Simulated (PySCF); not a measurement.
A series of derivatives of C=N[SiH2]P

Parent skeleton `[CH2:1]=[N:2][SiH2:3][PH2:4]`; one hydrogen on atom 1 is replaced by X. Hydrogens on one atom are averaged.

Calculated, not measured (PySCF 2.14.0 with density-fitted response routines): geometry: GFN2-xTB, σ from GIAO-PBE0/pcSseg-1. Relativity neglected, one conformer, no solvent, rapidly exchanging positions averaged.

Referencing at the same level of theory: TMS for $^{13}$C, $^{29}$Si, $^{1}$H; $^{15}$N vs NH3; $^{31}$P against H3PO4.

Parent (X = H): C1 172.8, N2 422.9, Si3 -39.4, P4 -293.8, H(C1) 8.71, H(Si3) 5.59, H(P4) 1.02 ppm. Effects are Δδ = δ(X) − δ(H), positive for deshielding.

**Question.** Order these by the shift of H(Si3), most shielded first.
A. X = CH3
B. X = CH=NMe
C. X = allyl

**Answer.** A (-0.28 ppm), C (-0.04 ppm), B (+0.11 ppm).

**Question.** Order these by the shift of C1, most shielded first.
A. X = CH=NMe
B. X = CH3
C. X = C2H5
D. X = 4-pyridyl
E. X = 2-pyridyl
F. X = ethynyl

**Answer.** F (-16.1 ppm), A (-1.6 ppm), D (+1.3 ppm), B (+4.7 ppm), E (+9.4 ppm), C (+12.6 ppm).

**Question.** Order these by the shift of Si3, most shielded first.
A. X = ethynyl
B. X = C2H5
C. X = CH2NH2
D. X = 2-pyridyl

**Answer.** C (-14.5 ppm), A (-4.4 ppm), B (-2.7 ppm), D (+7.4 ppm).

Experimental scales use liquid or dissolved standards, which lie at an offset from isolated NH3 (liquid NH3: subtract about 20 ppm) and H3PO4. Unscaled 15N shifts of sp2 nitrogen come out 20 to 40 ppm too high even then.

Run times: 10 timed runs behind this (PBE0/pcSseg-1 NMR shielding; inputs of 10 to 19 atoms) needed 14 to 55 s of wall time each (median 36 s), on one thread of various Arm Neoverse and Intel Xeon processors. The hosts were shared, so the times are rough.
